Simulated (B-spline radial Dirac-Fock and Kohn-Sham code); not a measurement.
**Elastic scattering of 282 eV electrons by the free protactinium atom**

Calculated with a radial finite-basis atomic code, using relativistic (Dirac) partial waves in the static field of the Dirac-Fock atom with Furness-McCarthy exchange, without polarisation or absorption potentials. Below a few hundred eV the neglected polarisation potential matters, most of all at small angles.

```csv
θ (°),dσ/dΩ (a₀²/sr),Sherman function
0,242,0.000
10,36.5,-0.006
20,10.0,0.029
30,4.97,0.066
40,0.650,0.056
50,0.830,-0.191
60,1.91,-0.060
70,1.23,0.007
80,0.176,0.254
90,0.108,-0.101
100,0.371,-0.186
110,0.263,-0.272
120,0.139,-0.221
130,0.254,0.034
140,0.215,0.086
150,0.00606,0.464
160,0.286,-0.054
170,1.16,-0.014
180,1.66,0.000
```

The total elastic cross section is 24.6 a₀², the first transport cross section 5.42 a₀² and the second, weighted with (3/2) sin²θ, 8.46 a₀². The mean deflection is ⟨1 − cos θ⟩ = 0.220, and 6.6 % of the collisions scatter beyond 90°.

On this grid of angles the cross section has minima near 40°, 90°, 120°, 150°, from interference among the few low partial waves with large phase shifts.
